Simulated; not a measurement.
Reactions of C2H5BF2Si (`B[SiH]1C(F)C1F`).

Isolated molecules relaxed with PBE0-D4/def2-TZVP; ΔE leaves out vibrations. CCSD(T)/CBS is the MP2 limit (def2-TZVPP, def2-QZVPP) plus CCSD(T) − MP2 in def2-TZVPP, frozen cores. Functionals use def2-TZVPP. B3LYP here is the variant with VWN-RPA as its local correlation; programs differ in this. For Se outer-core shells are correlated without core-valence functions, which leaves a few kJ/mol of doubt a bond. Scalar relativity is left out up to krypton. Each species was taken in one conformer, which may not be the lowest. Close contacts that the SMILES don't draw, and that count in the energies: S···B 2.15 Å in `BCC(F)S`.

```json
{"reaction": "`B[SiH]1[C@@H](F)[C@@H]1F` + `CB[SiH2]S` → `BS[SiH2]BC` + `F[C@H]1[SiH2][C@@H]1F`", "ωB97M-V (kJ/mol)": "-94", "B3LYP-D4 (kJ/mol)": "-89", "PBE0-D4 (kJ/mol)": "-88", "CCSD(T)/CBS(def2) (kJ/mol)": "-93"}
{"reaction": "`B[SiH]1[C@@H](F)[C@@H]1F` + `Cl[SiH2][SeH]` → `B[Se][SiH2]Cl` + `F[C@H]1[SiH2][C@@H]1F`", "ωB97M-V (kJ/mol)": "-91", "B3LYP-D4 (kJ/mol)": "-85", "PBE0-D4 (kJ/mol)": "-85", "CCSD(T)/CBS(def2) (kJ/mol)": "-93"}
{"reaction": "`B[SiH]1[C@@H](F)[C@@H]1F` + `CCNC` → `BN(C)CC` + `F[C@H]1[SiH2][C@@H]1F`", "ωB97M-V (kJ/mol)": "-160", "B3LYP-D4 (kJ/mol)": "-153", "PBE0-D4 (kJ/mol)": "-147", "CCSD(T)/CBS(def2) (kJ/mol)": "-156"}
{"reaction": "`B[SiH]1[C@@H](F)[C@@H]1F` + `CC(F)S` → `BCC(F)S` + `F[C@H]1[SiH2][C@@H]1F`", "ωB97M-V (kJ/mol)": "-14", "B3LYP-D4 (kJ/mol)": "3", "PBE0-D4 (kJ/mol)": "-13", "CCSD(T)/CBS(def2) (kJ/mol)": "-6"}
{"reaction": "`B[SiH]1[C@@H](F)[C@@H]1F` + `OB[SiH3]` → `BOB[SiH3]` + `F[C@H]1[SiH2][C@@H]1F`", "ωB97M-V (kJ/mol)": "-110", "B3LYP-D4 (kJ/mol)": "-104", "PBE0-D4 (kJ/mol)": "-93", "CCSD(T)/CBS(def2) (kJ/mol)": "-107"}
{"reaction": "`B[SiH]1[C@@H](F)[C@@H]1F` + `[SiH3]N[SiH2]Cl` → `BN([SiH3])[SiH2]Cl` + `F[C@H]1[SiH2][C@@H]1F`", "ωB97M-V (kJ/mol)": "-125", "B3LYP-D4 (kJ/mol)": "-117", "PBE0-D4 (kJ/mol)": "-111", "CCSD(T)/CBS(def2) (kJ/mol)": "-121"}
```

Largest T1 diagnostic: 0.016, for `B[SiH]1[C@@H](F)[C@@H]1F`.

Wall-clock times of runs on species here (6 to 15 atoms): PBE0-D4/def2-TZVPP single point (14 runs), 1.9 to 10 s each; B3LYP-D4/def2-TZVPP single point (14 runs), 2.6 to 17 s each; wB97M-V/def2-TZVPP single point (14 runs), 8 to 30 s each; MP2/def2-QZVPP single point (14 runs), 11 to 73 s each; CCSD(T)/def2-TZVPP single point (14 runs), 23 s to 14 min each; PBE0-D4/def2-TZVP vibrational analysis (10 runs), 57 s to 17 min each. They ran on 2 to 4 threads of various Arm Neoverse and Intel Xeon processors (where recorded). Some hosts were shared, so the times are rough. The program was a development build.
